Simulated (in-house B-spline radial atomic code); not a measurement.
A run on Al- that did not converge. Method: non-relativistic wB97X, spin-polarised, spherical fractional occupations, point nucleus; computed with a B-spline radial code for spherical atoms.

Command:
```bash
python run_scf.py task.json out
```
Settings:
```
Z                13
configuration    [Ne] 3s2 3p2
hamiltonian      nr
method           wb97x
spin_polarised   True
```

First and last ten iterations of the last attempt (damped for 15 steps, keeping 80 % of the old Fock matrix, then DIIS):
```
 iter        energy (Eh)    residual
    1        -241.886592    2.09e-01
    2        -242.228453    6.09e-02
    3        -242.269239    4.22e-02
    4        -242.289725    2.92e-02
    5        -242.300134    2.02e-02
    6        -242.305528    1.39e-02
    7        -242.308418    9.55e-03
    8        -242.310050    6.55e-03
    9        -242.311043    5.52e-03
   10        -242.311707    4.94e-03
  111        -242.314405    4.54e-07
  112        -242.314405    5.51e-07
  113        -242.314405    4.15e-07
  114        -242.314405    7.85e-07
  115        -242.314405    8.72e-07
  116        -242.314405    4.33e-07
  117        -242.314405    5.87e-07
  118        -242.314405    3.80e-07
  119        -242.314405    3.92e-07
  120        -242.314405    3.81e-07
 not converged after 120 iterations
```

The smallest residual met was 3.8e-07; the threshold is about 1e-07. Over the last five steps the energy moves by less than 1e-08 hartree, but the orbitals didn't meet the threshold.

The calculation behind this lasted 2.7 s of wall time on one thread (processor not recorded).
